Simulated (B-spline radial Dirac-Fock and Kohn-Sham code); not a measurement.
## X-ray scattering factor of Pu⁺

System: plutonium as Pu⁺, [Rn] 5f6 7s1.

The computed values come from an atomic code on a B-spline grid: configuration-average Dirac-Fock orbitals. f₀ is the Fourier transform of the spherical electron density, S the Waller-Hartree incoherent function, and s = sin θ/λ.

```csv
s (Å⁻¹),f₀,S
0,93.000,0.000
0.05,91.679,1.613
0.1,88.331,4.880
0.15,84.003,8.279
0.2,79.349,11.430
0.25,74.727,14.313
0.3,70.361,17.046
0.35,66.365,19.650
0.4,62.755,22.080
0.45,59.497,24.327
0.5,56.535,26.424
0.6,51.308,30.330
0.7,46.804,33.961
0.8,42.888,37.331
0.9,39.470,40.454
1,36.465,43.327
1.1,33.791,45.932
1.2,31.376,48.259
1.4,27.139,52.185
1.6,23.564,55.453
1.8,20.628,58.354
2,18.315,61.021
2.5,14.679,66.893
3,12.588,71.607
3.5,10.839,75.149
4,9.189,77.795
5,6.651,81.538
6,5.299,84.135
```

f₀ starts at the number of electrons, 93, and has fallen to half at s ≈ 0.71 Å⁻¹. The sum of ⟨r²⟩ over the electrons is 75.32 bohr².
